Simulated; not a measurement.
**A family of molecules: the HOMO–LUMO gap**

Gas-phase molecules, one atom swapped for its congeners: BH(CH3)2(OH2); AlH(CH3)2(OH2); GaH(CH3)2(OH2); InH(CH3)2(OH2). All are singlets with charge 0.

Shapes, held fixed at every level: PBE0-D4/def2-TZVP. Flexible molecules stand in one conformer, not always the lowest. Programs: an electronic-structure code. Values in eV.

(1) How should the HOMO–LUMO gap change along the series?

## Answers

(1) At wB97M-V/def2-TZVPP the HOMO–LUMO gap isn't monotonic: it is largest for B and smallest for In (11.45 and 9.83 eV). Every level shows the same order. For atoms past krypton def2 sets carry core potentials with scalar relativity. Relativity is left out for Ga. Orbital gaps aren't excitation energies, and the LUMO depends on the basis.

```json
{"level": "PBE-D4/def2-TZVPP", "BH(CH3)2(OH2)": "5.36", "AlH(CH3)2(OH2)": "4.51", "GaH(CH3)2(OH2)": "4.78", "InH(CH3)2(OH2)": "4.37"}
{"level": "r2SCAN-D4/def2-TZVPP", "BH(CH3)2(OH2)": "6.37", "AlH(CH3)2(OH2)": "5.44", "GaH(CH3)2(OH2)": "5.65", "InH(CH3)2(OH2)": "5.17"}
{"level": "BHLYP-D4/def2-TZVPP", "BH(CH3)2(OH2)": "9.64", "AlH(CH3)2(OH2)": "8.50", "GaH(CH3)2(OH2)": "8.66", "InH(CH3)2(OH2)": "7.97"}
{"level": "PBE0-D4/def2-TZVPP", "BH(CH3)2(OH2)": "7.63", "AlH(CH3)2(OH2)": "6.67", "GaH(CH3)2(OH2)": "6.89", "InH(CH3)2(OH2)": "6.34"}
{"level": "r2SCAN0-D4/def2-TZVPP", "BH(CH3)2(OH2)": "8.29", "AlH(CH3)2(OH2)": "7.28", "GaH(CH3)2(OH2)": "7.46", "InH(CH3)2(OH2)": "6.86"}
{"level": "wB97M-V/def2-TZVPP", "BH(CH3)2(OH2)": "11.45", "AlH(CH3)2(OH2)": "10.42", "GaH(CH3)2(OH2)": "10.63", "InH(CH3)2(OH2)": "9.83"}
```

Timing: 24 timed runs behind this (inputs of 13 atoms) took 2.3 to 16 s of wall time each (median 4.7 s), on 2 to 4 threads of AMD EPYC 7R13 or Arm Neoverse V2 (where recorded). Of these: PBE-D4/def2-TZVPP single point (4 runs), 2.3 to 4 s each; PBE0-D4/def2-TZVPP single point (4 runs), 3 to 4.6 s each; r2SCAN-D4/def2-TZVPP single point (4 runs), 4.9 to 6.5 s each; wB97M-V/def2-TZVPP single point (4 runs), 12 to 16 s each. Each time covers all that its run computed. Some hosts were shared, and the program was a development build.
